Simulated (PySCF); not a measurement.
Al(H)2(F)(SH2) (AlFH4S), SMILES S.[F][AlH2] (of its parts, which are bonded in the computed structure), neutral, multiplicity 1. The structure is a stationary point at B3LYP-D3(BJ)/def2-TZVP.

The numbers are results of PySCF 2.14.0 with B3LYP-D3(BJ)/def2-TZVP, not measurements.

Harmonic wavenumbers (cm⁻¹): 99, 126, 213, 289, 435, 543, 580, 679, 746, 808, 1206, 1931, 1931, 2672, 2682. Rotational constants (GHz): 12.96, 3.229, 2.748; symmetry number 1.

Problem. Work out the zero-point energy and the ideal-gas rigid-rotor harmonic-oscillator thermochemistry at 298.15 K and 1 atm.

Solution. ZPE = ½ Σ hcν = ½ × 14940 cm⁻¹ = 89.36 kJ/mol. H − E(el) = 108.07 kJ/mol. Entropy in J/(mol K): translation 163.72, rotation 106.44, vibration 53.09, total 323.24. G − E(el) = 11.70 kJ/mol. Cp = 89.74 J/(mol K). Modes under 150 cm⁻¹ make the vibrational entropy uncertain.
